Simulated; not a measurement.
Reactions of CH7BGeSe (`B[CH2][GeH2][SeH]`).

Calculated with an electronic-structure code (gas phase, PBE0-D4/def2-TZVP geometries, no zero-point term in ΔE). CCSD(T)/CBS adds triple-zeta CCSD(T) − MP2 to the extrapolated MP2 energy (def2 sets, frozen cores). This one scheme is used for every species, atoms too. DFT in def2-TZVPP. B3LYP here is the variant with VWN-RPA as its local correlation; programs differ in this. No spin–orbit coupling; open shells (•) take unrestricted orbitals. Spin–orbit coupling would lower the free atoms: a little for B, C; clearly for Ge, Se. Bonds to Ge, Se are less sure, by a few kJ/mol each and by 10 to 20 or more in all where they break to atoms, as the def2 sets lack core-valence functions. Scalar relativity is left out up to krypton. One conformer a species, not always the lowest.

```
                                                                 reaction  ωB97M-V (kJ/mol)  PBE-D4 (kJ/mol)  B3LYP-D4 (kJ/mol)  CCSD(T)/CBS(def2) (kJ/mol)
        `B[CH2][GeH2][SeH]` + `N=C[SeH]` → `BC/N=C/[SeH]` + `[GeH3][SeH]`                69               66                 65                          74
                   `B[CH2][GeH2][SeH]` + HCl → `Cl[CH2][GeH2][SeH]` + BH₃               105              109                102                         105
      `B[CH2][GeH2][SeH]` + `[SiH3]Cl` → `Cl[SiH2][SeH]` + `B[CH2][GeH3]`                 0               -2                  3                           0
                    `B[CH2][GeH2][SeH]` + CH₄ → `[CH3][GeH2][SeH]` + `BC`                20               24                 22                          23
                 `B[CH2][GeH2][SeH]` + SiH₄ → `B[CH2][GeH2][SiH3]` + H₂Se                43               33                 46                          44
`B[CH2][GeH2][SeH]` + `[CH3][GeH3]` → `[CH3][GeH2][SeH]` + `B[CH2][GeH3]`                -3               -2                 -2                          -2
   `B[CH2][GeH2][SeH]` + `C[O][AlH2]` → `C[O][AlH][SeH]` + `B[CH2][GeH3]`               -65              -65                -62                         -67
                          `B[CH2][GeH2][SeH]` + H₂ → `[GeH3][SeH]` + `BC`               -14               -8                -14                          -6
                     `B[CH2][GeH2][SeH]` + H–F → `B[CH2][GeH2][F]` + H₂Se                -5                5                 -4                           6
                         `B[CH2][GeH2][SeH]` → B• + C• + Ge• + 7 H• + Se•              3499             3527               3504                        3513
```

Largest T1 diagnostic: 0.014, for B•.

Wall times of runs on species here (2 to 13 atoms): PBE-D4/def2-TZVPP single point (22 runs), 0.1 to 3.5 s each; PBE0-D4/def2-TZVPP single point (22 runs), 0.05 to 4.7 s each; B97M-V/def2-TZVPP single point (17 runs), 0.15 to 12 s each; wB97M-V/def2-TZVPP single point (22 runs), 0.15 to 17 s each; PBE0-D4/def2-TZVP vibrational analysis (17 runs), 0.15 s to 3.4 min each; CCSD(T)/def2-TZVPP single point (22 runs), 0.1 s to 4.8 min each. They ran on 2 to 4 threads of various AMD EPYC, Arm Neoverse and Intel Xeon processors (where recorded). Some hosts were shared, and the program was a development build.
